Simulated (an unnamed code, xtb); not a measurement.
Relative energy of two isomers of C4H4F2OSe

Structure I: `C[Se]C(F)(F)C=C=O`, a singlet. Structure II: `O=C/C(F)=C/[Se]CF`, a singlet. Both are isolated molecules in the gas phase, relaxed with PBE0-D3(BJ)/def2-SVP, each in the lowest conformer that the search found.

I (Å):

```xyz
12

C    -1.0487    1.5592    0.2346
C     0.1692   -0.9760   -0.4447
C     0.4243   -1.2688    0.9925
C    -0.4781   -1.8845    1.7368
F    -1.0750   -1.4051   -0.7669
F     1.0418   -1.6293   -1.2404
O    -1.2715   -2.4013    2.4001
Se    0.3750    0.9254   -0.9181
H    -0.8282    1.3203    1.2838
H    -2.0056    1.1165   -0.0701
H    -1.0947    2.6494    0.1108
H     1.3791   -0.9950    1.4436
```

II (Å):

```xyz
12

C    -0.0531    0.0146    2.2513
C    -0.0669   -0.4308    0.8467
C     0.4285    0.3189   -0.1499
C    -0.3978   -1.6585   -2.1987
F    -0.6138   -1.6367    0.6637
F    -1.7330   -1.5555   -2.0144
O     0.4064    1.0642    2.6272
Se    0.5180    0.0495   -1.9903
H    -0.5165   -0.7252    2.9509
H     0.8453    1.2782    0.1748
H    -0.1775   -1.9546   -3.2373
H     0.0269   -2.3839   -1.4932
```

Quicker runs give these differences E(II) − E(I): GFN2-xTB +0.538 eV; HF/STO-3G +0.188 eV (at GFN2-xTB geometries); r2SCAN-D4/def2-SVP +0.410 eV (at GFN2-xTB geometries).

Q: Estimate E(II) − E(I) at the level CCSD(T)/def2-SVP + ΔMP2/def2-TZVPP.

A: Calculated at CCSD(T)/def2-SVP + ΔMP2/def2-TZVPP: E(II) − E(I) = +0.377 eV, so structure I lies lower.

How the difference moves with the method:

| level | geometry | E(II) − E(I) (eV) | departure from the last row (eV) | job, with rough time for the two |
| --- | --- | --- | --- | --- |
| GFN2-xTB | GFN2-xTB | +0.538 | +0.161 | optimisation |
| HF/STO-3G | GFN2-xTB | +0.188 | −0.189 | single point, 0.58 s |
| r2SCAN-D4/def2-SVP | GFN2-xTB | +0.410 | +0.033 | single point, 4.5 s |
| PBE0-D3(BJ)/def2-SVP | PBE0-D3(BJ)/def2-SVP | +0.422 | +0.045 | optimisation, 59 s |
| HF/def2-SVP | PBE0-D3(BJ)/def2-SVP | +0.380 | +0.004 | part of the CCSD(T) run |
| MP2/def2-SVP | PBE0-D3(BJ)/def2-SVP | +0.558 | +0.181 | part of the CCSD(T) run |
| CCSD(T)/def2-SVP | PBE0-D3(BJ)/def2-SVP | +0.438 | +0.061 | single point |
| CCSD(T)/def2-SVP + ΔMP2/def2-TZVPP | PBE0-D3(BJ)/def2-SVP | +0.377 |  | single point, 2.3 min |

As drawn, both hold the same kinds of bond in the same numbers. Structure I has 1 methyl group, II 0.

None of the levels shown reverses the order. The largest departure from CCSD(T)/def2-SVP + ΔMP2/def2-TZVPP is that of HF/STO-3G, 0.189 eV. The last row adds to CCSD(T) the change of the MP2 difference between the two basis sets, here −0.061 eV.

With thermal terms from frequencies at re-optimised GFN2-xTB minima (ideal gas, soft modes damped towards free rotors, one conformer each, 298.15 K, 1 atm): on the last row, ΔE + ΔZPE = +0.397, ΔH = +0.382, ΔG = +0.407 eV.

The correlated steps freeze 16 core orbitals; the filled d shell of Se is correlated, in a basis made for valence electrons. Codes used: unnamed code, xtb 6.7.1; the last row on 4 threads of Arm Neoverse V1 on a shared host.
